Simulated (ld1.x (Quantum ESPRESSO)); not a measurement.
# Plane-wave convergence, RRKJ potential for uranium (U)

- Element: U
- Generator: ld1.x (Quantum ESPRESSO) 7.5
- Type: norm-conserving RRKJ (Kleinman–Bylander form)
- Functional: PBE
- Relativity: scalar-relativistic
- Frozen core: [Xe] 4f14 5d10
- Valence charge: 14
- Reference configuration: 5f3 6s2 6p6 6d1 7s2 7p0
- Partial waves: 6s (bound): rc 2.60 bohr; 6p (bound): rc 3.05 bohr; 5f (bound): rc 1.55 bohr; 6d (bound): rc 3.40 bohr
- Local potential: the d channel
- Core correction: a·sin(br)/r model core inside 0.95 bohr

Occupied shells without a wave of their own: 7s. They enter only through the test configuration that unscreens the potential, and ld1.x also counts them in the model core charge.

The pseudo-atom Hamiltonian at the reference potential is diagonalised in spherical Bessel functions j_l(qr) that vanish at 20 bohr, with q² up to the cutoff. All-electron valence levels (Ry): 6s -3.5175, 7s -0.3112, 6p -1.7080, 7p -0.0845, 5f -0.2456, 6d -0.1709.

How do the lowest levels (Ry) of each channel move with the cutoff, and are there ghosts?

```tsv
cutoff (Ry)	s #1	s #2	s #3	p #1	p #2	f #1	f #2	d #1	Σ f·Δε (mRy)
8	-3.4976	-0.4061	-0.0167	-1.6981	-0.0870	0.0934	0.1995	-0.1666	1126.3
12	-3.5132	-0.4087	-0.0174	-1.7079	-0.0895	0.0934	0.1992	-0.1707	1026.5
18	-3.5174	-0.4088	-0.0174	-1.7080	-0.0895	0.0934	0.1989	-0.1708	1017.5
21	-3.5174	-0.4088	-0.0174	-1.7080	-0.0895	0.0933	0.1987	-0.1708	1017.4
30	-3.5175	-0.4089	-0.0174	-1.7080	-0.0895	0.0932	0.1969	-0.1708	1016.7
40	-3.5175	-0.4089	-0.0174	-1.7080	-0.0895	0.0923	0.1750	-0.1708	1013.9
50	-3.5175	-0.4089	-0.0174	-1.7080	-0.0895	-0.0650	0.0945	-0.1708	542.1
60	-3.5175	-0.4089	-0.0174	-1.7080	-0.0895	-0.1890	0.0941	-0.1708	170.0
70	-3.5175	-0.4089	-0.0174	-1.7080	-0.0895	-0.2342	0.0940	-0.1708	34.4
90	-3.5175	-0.4089	-0.0174	-1.7080	-0.0895	-0.2455	0.0940	-0.1708	0.4
110	-3.5175	-0.4089	-0.0174	-1.7080	-0.0895	-0.2456	0.0940	-0.1708	0.2
400	-3.5175	-0.4089	-0.0174	-1.7080	-0.0895	-0.2457	0.0940	-0.1708	0.0
```

Result: no extra level below or beside the all-electron valence levels (s, p, f, d tested); 10 mRy is reached at 80 Ry and 1 mRy at 90 Ry.

The potential misses its own reference levels by up to 1.3 eV, so it is not fit for use. ld1.x takes every shell without a wave as core, so the model core holds the 7s electrons as well and exchange and correlation see them twice. This cancels in the reference configuration, but the file is broken for other ones, and its errors say nothing about a proper core correction. No test is counted, since the test run did not reproduce the reference configuration.

The calculation behind this took 7.2 s of wall time on one thread (processor not recorded).
